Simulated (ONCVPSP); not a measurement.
## Scattering properties, ONCV potential for Np (Z = 93)

| Property | Result |
| --- | --- |
| Element | neptunium |
| Generator | ONCVPSP 4.0.1 |
| Type | optimised norm-conserving Vanderbilt (ONCV) |
| Functional | PBE |
| Relativity | scalar-relativistic |
| Frozen core | [Xe] 4f14 5d10 |
| Valence charge | 15 |
| Reference configuration | 5f3.5 6s2 6p6 6d1.5 7s2 |
| Partial waves | 6s+7s: rc 2.25 bohr, ncon 3, nbas 6, qcut 6 1/bohr, 2 projectors; 6p: rc 2.25 bohr, ncon 5, nbas 9, qcut 5.8 1/bohr, 2 projectors, debl 1.7 Ha; 6d: rc 2.65 bohr, ncon 4, nbas 8, qcut 4.1 1/bohr, 1 projector; 5f: rc 1.65 bohr, ncon 4, nbas 9, qcut 9.8 1/bohr, local |
| Local potential | the f channel |
| Core correction | Teter function, fcfact 5.5, rcfact 1.75 |

The phase is arctan(r·R′/R) of the radial function R(r), unwrapped; energies in Ha, scanned from -3 to 5 Ha. A pole is an energy at which the radial function vanishes at the test radius. The pseudo phase is shifted by a multiple of π to meet the all-electron one at the reference energy, and phase errors are pseudo minus all-electron; the curves can meet again beyond the range given. Levels narrower than the energy grid can be missing from the lists of poles.

Problem. For each channel, where are the poles, and over which energies does the pseudopotential scatter like the atom?

Solution.

```json
{"channel": "s", "radius (bohr)": "2.28", "reference energy (Ha)": "-0.17", "poles, all-electron": "-1.63, 3.82", "poles, pseudo": "-1.63, 3.71", "unbroken range about the reference energy with phases within 0.05 rad": "the whole range", "phase error 1 Ha above the reference energy (rad)": "-0.002"}
{"channel": "p", "radius (bohr)": "2.28", "reference energy (Ha)": "-0.92", "poles, all-electron": "-0.29", "poles, pseudo": "-0.29", "unbroken range about the reference energy with phases within 0.05 rad": "the whole range", "phase error 1 Ha above the reference energy (rad)": "-0.000"}
{"channel": "d", "radius (bohr)": "2.69", "reference energy (Ha)": "-0.10", "poles, all-electron": "0.68, 4.66", "poles, pseudo": "0.24, 0.79, 4.79", "unbroken range about the reference energy with phases within 0.05 rad": "below 0.2", "phase error 1 Ha above the reference energy (rad)": "-3.108"}
{"channel": "f", "radius (bohr)": "1.68", "reference energy (Ha)": "-0.21", "poles, all-electron": "0.61", "poles, pseudo": "0.66", "unbroken range about the reference energy with phases within 0.05 rad": "below 1.7", "phase error 1 Ha above the reference energy (rad)": "+0.016"}
```

Note: ghosts flagged at negative energy: s at -141.3 eV; GHOST(+) flagged for d at 7.8 eV, p at 22.1 eV. A true bound ghost makes a file unfit for plane-wave use.

Phases in the f channel:

```tsv
E (Ha)	all-electron	pseudo
-2.98	1.227	1.235
-2.76	1.204	1.214
-2.54	1.178	1.188
-2.32	1.145	1.157
-2.10	1.103	1.117
-1.88	1.047	1.063
-1.66	0.970	0.990
-1.44	0.856	0.880
-1.22	0.675	0.706
-1.00	0.369	0.405
-0.78	-0.117	-0.087
-0.56	-0.652	-0.641
-0.34	-1.024	-1.023
-0.12	-1.246	-1.245
0.10	-1.384	-1.381
0.32	-1.480	-1.473
0.54	-1.551	-1.540
0.76	-1.608	-1.593
0.98	-1.658	-1.638
1.20	-1.704	-1.677
1.42	-1.750	-1.714
1.64	-1.797	-1.750
1.86	-1.849	-1.787
2.08	-1.910	-1.827
2.30	-1.983	-1.870
2.52	-2.078	-1.921
2.74	-2.206	-1.981
2.96	-2.389	-2.055
3.18	-2.653	-2.152
3.40	-3.011	-2.281
3.62	-3.404	-2.459
3.84	-3.736	-2.705
4.06	-3.973	-3.020
4.28	-4.134	-3.363
4.50	-4.247	-3.667
4.72	-4.329	-3.898
4.94	-4.391	-4.064
```

The phases are scanned on a grid, which can step over a narrow ghost, so a range of agreement may be shorter than given.

Run time: the ONCVPSP run behind this needed 6.7 s on one thread (processor not recorded).
